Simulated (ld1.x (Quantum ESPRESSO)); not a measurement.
## radium: excitation energies, all-electron against TM

* Element: radium
* Generator: ld1.x (Quantum ESPRESSO) 7.5
* Type: norm-conserving Troullier–Martins (Kleinman–Bylander form)
* Functional: LDA (PZ)
* Relativity: scalar-relativistic
* Frozen core: [Rn]
* Valence charge: 2
* Reference configuration: 6d0 7s2 7p0
* Partial waves: 7s (bound): rc 2.74 bohr; 7p (bound, empty): rc 2.98 bohr; 6d (bound, empty): rc 3.30 bohr
* Local potential: the d channel
* Core correction: Bessel-smoothed model core inside 3.25 bohr

Energies are relative to the spin-unpolarised reference configuration 6d0 7s2 7p0; without spin polarisation the order of configurations can differ from experiment. Not all tests gave a result: 5 of 9 tests not solved or not reliable. Left out of the table: 6d0 7s1 7p0 (solver errors, printed error -2.6 eV); 6d0 7s1.5 7p0 (solver errors, printed error -5.5 eV); 6d1 7s1 7p0 (pseudo-atom not self-consistent, printed error +39 meV); 6d0 7s1 7p0 (spin-polarised) (solver errors, printed error -2.8 eV); 6d0 7s1.5 7p0 (spin-polarised) (solver errors, printed error -4.2 eV).

| valence configuration | charge | ΔE all-electron (eV) | error AE − PS (meV) |
| --- | --- | --- | --- |
| 6d0 7s1 7p1 | 0 | 2.445 | -13 |
| 6d0 7s0 7p1 | +1 | 8.831 | +70 |
| 6d1 7s0 7p0 | +1 | 7.325 | -36 |

**Question.** What are ΔE and the potential's error for 6d0 7s0 7p2?

**Answer.** ΔE = 5.077 eV all-electron; the error (AE − PS) is 0.0 meV.

Levels in the configuration 6d1 7s0 7p0:

| level | all-electron (eV) | pseudo (eV) |
| --- | --- | --- |
| 6d | -5.722 | -5.746 |

Note: ghost states, extra bound levels that the all-electron valence spectrum of the same l lacks: p at -29.1 eV, s at -4.3 eV. A true bound ghost makes a file unfit for plane-wave use.

The run behind this took 2.4 s of wall time on one thread (processor not recorded).
